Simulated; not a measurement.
The polonium ion Po50+, configuration [Ar] 3d9.75 4s2 4p4 4f0.25 (fractional occupations, a model configuration).

Method: scalar-relativistic Kohn-Sham, XLYP, spin-polarised, spherical densities, finite nucleus; open shells are filled with parallel spins first (spin-orbit coupling, left out, can overturn this in heavy ions); Fermi nuclear charge, rms radius 5.5628 fm; computed with a radial shooting solver on a logarithmic mesh with Libxc functionals.

Energy parts (eV):
part                       energy
total                  -553083.05
kinetic                 635747.91
electron-nucleus      -1284592.63
Hartree                 103893.99
exchange-correlation     -8132.32

Orbitals (lengths in bohr, moments of r in powers of bohr; <r^-3> diverges for s and p1/2; r(90%) holds 90 % of the orbital's charge):
orbital,occ.,eigenvalue (eV),r(90%),<r^-3>,<r^4>,<r>
1s up,1,-95918.26,0.0285,-,3.135e-07,0.01554
1s down,1,-95915.72,0.0285,-,3.135e-07,0.01554
2s up,1,-19499.82,0.102,-,0.00004446,0.06530
2s down,1,-19497.33,0.102,-,0.00004445,0.06530
2p up,3,-17036.93,0.0972,32670,0.00003738,0.05957
2p down,3,-17033.91,0.0972,32670,0.00003738,0.05957
3s up,1,-6634.345,0.243,-,0.001484,0.1662
3s down,1,-6630.339,0.243,-,0.001482,0.1661
3p up,3,-5927.681,0.250,7967,0.001633,0.1676
3p down,3,-5923.398,0.250,7966,0.001630,0.1676
3d up,5,-5254.839,0.233,957.7,0.001205,0.1511
3d down,4.75,-5250.557,0.233,958.1,0.001203,0.1511
4s up,1,-3172.271,0.468,-,0.02106,0.3313
4s down,1,-3160.360,0.468,-,0.02109,0.3313
4p up,3,-2907.298,0.488,2709,0.02467,0.3424
4p down,1,-2895.423,0.488,2710,0.02474,0.3425
4d up,0,-2640.104,0.491,321.3,0.02475,0.3381
4d down,0,-2628.797,0.491,321.9,0.02482,0.3381
4f up,0.25,-2399.242,0.455,81.01,0.01775,0.3099
4f down,0,-2389.730,0.455,81.45,0.01771,0.3094
5s up,0,-1856.949,0.779,-,0.1660,0.5616
5s down,0,-1852.204,0.781,-,0.1679,0.5632

The highest occupied level is 4f up at -2399.2 eV. The configuration is held as typed, so some empty levels lie below it. Spin moment in Bohr magnetons: 2.5. The electron density at the nucleus is 3.496e+06 e/bohr^3 (large components only).

Run time: the calculation behind this took 0.19 s (wall time) on one thread of Arm Neoverse V2. The host was shared with other jobs, which can slow a run.
